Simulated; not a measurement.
The numbers below are computed, except where a source is named.
The mean radii <r> (bohr) of the occupied orbitals of an atom or ion are listed with their occupations. Level of theory: scalar-relativistic Kohn-Sham, BLYP, spin-polarised, spherical densities, point nucleus (a radial shooting solver on a logarithmic mesh with Libxc functionals).

orbital  occ.       <r>
1s up       1  0.009892
1s down     1  0.009892
2s up       1   0.04162
2s down     1   0.04162
2p up       3   0.04205
2p down     3   0.04205
3s up       1    0.1088
3s down     1    0.1088
3p up       3    0.1187
3p down     3    0.1187
3d up       5    0.1095
3d down     5    0.1095
4s up       1    0.2322
4s down     1    0.2322
4p up       3    0.2612
4p down     3    0.2612
4d up       5    0.2698
4d down     5    0.2698
4f up       7    0.2564
4f down     7    0.2564
5s up       1    0.4594
5s down     1    0.4594
5p up       3    0.5332
5p down     3    0.5332
5d up       5    0.6028
5d down     5    0.6028
6s up       1    0.9461
6s down     1    0.9460
5f up       7    0.7304
5f down     7    0.7303
6p up       3     1.199
6p down     3     1.198
7s up       1     2.560
6d up       5     1.872
6d down     5     1.864

Name the element and its charge. Open shells, if any, are filled with parallel spins first.

Answer. Z = 111, roentgenium, charge 0: Rg in [Rn] 5f14 6d10 7s1. The 1s radius gives Z: for a bare nucleus <r> = (2 gamma + 1)/(2Z) with gamma = sqrt(1 - (Z/c)^2), 0.009788 bohr for Z = 111, and screening makes it slightly larger (0.009892 here). The occupations add up to 111, and the charge is Z minus that.

Time and hardware: the calculation behind this needed 0.53 s of wall time on one thread (processor not recorded).
